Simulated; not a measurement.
H2AlO, SMILES `[O+][AlH2]` (charge 1, multiplicity 3).

Cartesian coordinates (Å):
SMILES: [O+][AlH2]
```xyz
4

O      1.5178     0.3296     0.0337
Al    -0.2025    -0.2422    -0.0048
H     -0.2447     1.4372    -0.0033
H     -1.0706    -1.5247    -0.0256
```
Charge +1, spin multiplicity 3.

Frozen-core energies in cc-pVDZ from the program at a geometry from B3LYP-D3(BJ)/def2-TZVP; the HF reference has <S^2> = 2.03 and the T1 diagnostic is 0.050.

```csv
level,energy (Ha)
HF,-317.55504
MP2,-317.72850
CCSD,-317.76681
```

Estimate the energies of CCSD(T), CCSDT and CCSDT(Q), and give each level's difference from CCSDT(Q).


| level | energy (Ha) | difference from CCSDT(Q) (mHa) |
|---|---|---|
| MP2 | -317.72850 | 44.04 |
| CCSD | -317.76681 | 5.72 |
| CCSD(T) | -317.77095 | 1.59 |
| CCSDT | -317.77206 | 0.47 |
| CCSDT(Q) | -317.77253 | 0.00 |
